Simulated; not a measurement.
Species: Nb+. Configuration: [Ar] 3d10 4s1 4p6 4d4 4f1 (not the ground configuration). All-electron calculation, scalar-relativistic Kohn-Sham, PBEsol, spin-polarised, spherical densities, finite nucleus; open shells are filled with parallel spins first (spin-orbit coupling, left out, can overturn this in heavy ions); Fermi nuclear charge, rms radius 4.324 fm. Program: a radial shooting solver on a logarithmic mesh with Libxc functionals.

Normalised radial functions P(r) = r R(r), r in bohr:

r         3d down   4f up
0.0037     0.0001  0.0000
0.005979   0.0003  0.0000
0.009585   0.0013  0.0000
0.01537    0.0047  0.0000
0.02483    0.0173  0.0000
0.03982    0.0580  0.0000
0.06383    0.1757  0.0000
0.1032     0.4635  0.0001
0.1654     0.9593  0.0006
0.2651     1.4499  0.0020
0.4285     1.4302  0.0060
0.6869     0.8045  0.0150
1.101      0.2110  0.0335
1.78       0.0174  0.0701
2.853      0.0003  0.1398
4.574      0.0000  0.2577
7.393      0.0000  0.3853
11.85      0.0000  0.2248
19         0.0000  0.0315

3d down: eigenvalue -213.61 eV, 0 radial nodes, <r> = 0.432 bohr, 90 % of the charge inside 0.693 bohr. 4f up: eigenvalue -2.591 eV, 0 radial nodes, <r> = 8.22 bohr, 90 % of the charge inside 11.9 bohr.

Run time: the run behind this took 0.21 s on one thread (processor not recorded).
